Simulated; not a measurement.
The nobelium ion No+, 101 electrons, occupied as [Rn] 5f14 7s1 (the NIST ground configuration).

Calculated with a radial shooting solver on a logarithmic mesh with Libxc functionals: non-relativistic Kohn-Sham, r2SCAN, spin-unpolarised, spherical densities, point nucleus; meta-GGA in the generalised Kohn-Sham scheme; relativity is left out, which matters for an element this heavy.

Energy parts (eV):
total: -892394.43
kinetic: 892232.25
electron-nucleus: -2117869.53
Hartree: 347319.23
exchange-correlation: -14076.39

Orbitals (lengths in bohr, moments of r in powers of bohr; r(max) is where P^2 peaks):
orbital  occ.  eigenvalue (eV)    r(max)      <r>   <1/r>      <r^2>
1s          2        -124575.8  0.009841  0.01482   101.4  0.0002932
2s          2        -22094.22   0.05307  0.06176   24.17   0.004466
2p          6        -21444.06   0.04104  0.05203   24.21   0.003271
3s          2        -5765.432    0.1425   0.1525   9.616    0.02647
3p          6        -5440.730    0.1332   0.1443   9.579    0.02404
3d         10        -4834.630    0.1035   0.1245   9.536    0.01802
4s          2        -1535.789    0.3063   0.3190   4.456     0.1143
4p          6        -1379.581    0.3022   0.3169   4.380     0.1136
4d         10        -1087.334    0.2887   0.3099   4.239     0.1100
4f         14        -679.3277    0.2405   0.2906   4.035    0.09757
5s          2        -339.4949    0.6144   0.6435   2.118     0.4620
5p          6        -274.7893    0.6282   0.6650   2.029     0.4957
5d         10        -159.4954    0.6604   0.7222   1.834     0.5916
5f         14         -22.2344    0.7547   0.9683   1.367      1.135
6s          2         -47.8177     1.333    1.487  0.8627      2.473
6p          6         -30.4064     1.462    1.680  0.7580      3.183
7s          1          -7.8686     3.763    4.229  0.2883      19.93

The highest occupied level is 7s at -7.869 eV. Virial ratio -V/T = 2.00018.

Time and hardware: the run behind this took 0.14 s (wall time) on one thread (processor not recorded).
